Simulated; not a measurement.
Charge is removed step by step from the 2p level of the americium ion Am78+, starting from [Ne] 3s2 3p5. Calculated with a radial shooting solver on a logarithmic mesh with Libxc functionals: non-relativistic Kohn-Sham, r2SCAN, spin-unpolarised, spherical densities, point nucleus; meta-GGA in the generalised Kohn-Sham scheme; relativity is left out, which matters for an element this heavy.

removed (e)  E - E(0) (eV)  eigenvalue (eV)  E minus straight line (eV)
0                    0.000           -24911                       0.000
0.1                 2493.1           -24952                     -18.450
0.2                 4990.4           -24993                     -32.803
0.3                 7491.7           -25034                     -43.057
0.4                 9997.2           -25075                     -49.212
0.5                12506.7           -25116                     -51.267
0.6                15020.4           -25157                     -49.219
0.7                17538.1           -25198                     -43.070
0.8                  20060           -25239                     -32.818
0.9                  22586           -25280                     -18.461
1                    25116           -25321                       0.000

Removing the whole electron costs 25116 eV by Delta-SCF, against 24911 eV from minus the eigenvalue at the starting occupation. Slater's transition state (half an electron removed) gives 25116 eV. Integrating minus the eigenvalue over the occupation (Janak's theorem) gives 25116 eV. The mean slope of the eigenvalue, de/dn, is 410 eV per electron.

Time and hardware: 11 timed runs behind this took 0.06 s of wall time each, on one thread (processor not recorded).
